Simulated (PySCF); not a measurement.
Bonds: In1-C2, In1-C6, In1-O10, In1-O15, O10-C11, C11-C12, C11-C13, C11-C14, C14-O15, O15-C16. C2 carries H3, H4, H5; C6 carries H7, H8, H9; C12 carries H17, H18, H19; C13 carries H20, H21, H22; C14 carries H23, H24; C16 carries H25, H26, H27.

- geometry: PBE0-D3(BJ)/def2-SVP
- GIAO KT2/pcSseg-1 (def2-TZVP on In) shieldings
- code: PySCF 2.14
- fast rotation and ring inversion assumed for equivalent nuclei, one conformer, isolated molecule, scalar relativity only through the core potential

Scale: 13C and 1H against TMS; H2O for 17O (reference shieldings calculated alike).

| atoms | nucleus | count | δ (ppm) |
| --- | --- | --- | --- |
| C11 | 13C | 1 | 74.6 |
| H3/H4/H5/H7/H8/H9 | 1H | 6 | ? |
| H17/H18/H19/H20/H21/H22 | 1H | 6 | 1.19 |
| O15 | 17O | 1 | ? |
| C16 | 13C | 1 | 59.4 |
| O10 | 17O | 1 | 128.5 |
| C12/C13 | 13C | 2 | ? |
| C14 | 13C | 1 | 86.2 |
| C2/C6 | 13C | 2 | -4.6 |
| H25/H26/H27 | 1H | 3 | 3.51 |
| H23/H24 | 1H | 2 | 3.00 |

Question: Complete the table.

Answer: 
- C12/C13: 29.9 ppm, carbon bonded to C, 3 H
- H3/H4/H5/H7/H8/H9: 0.01 ppm, hydrogen on a carbon bonded to In
- O15: 37.8 ppm, oxygen bonded to 2 C, In

In is described by an effective core potential, so it has no shielding of its own here; spin–orbit effects on the atoms bonded to it, which can be large, are absent, and the values of these neighbours are rough. Shifts are as computed, not scaled to solution data. Of 1313 compounds with measured shifts, 239 miss one by over three times the rms of a fit or turn the order of signals round; such compounds aren't used in these exercises. Experimental scales use liquid or dissolved standards, which lie at an offset from isolated H2O (liquid H2O: subtract about 36 ppm).

The KT2/pcSseg-1 In:def2-TZVP NMR shielding run behind this (27 atoms in its input) needed 68 s of wall time on 2 threads of Intel Xeon Platinum 8488C, with a peak memory of 2.2 GiB. The host was shared with other jobs.
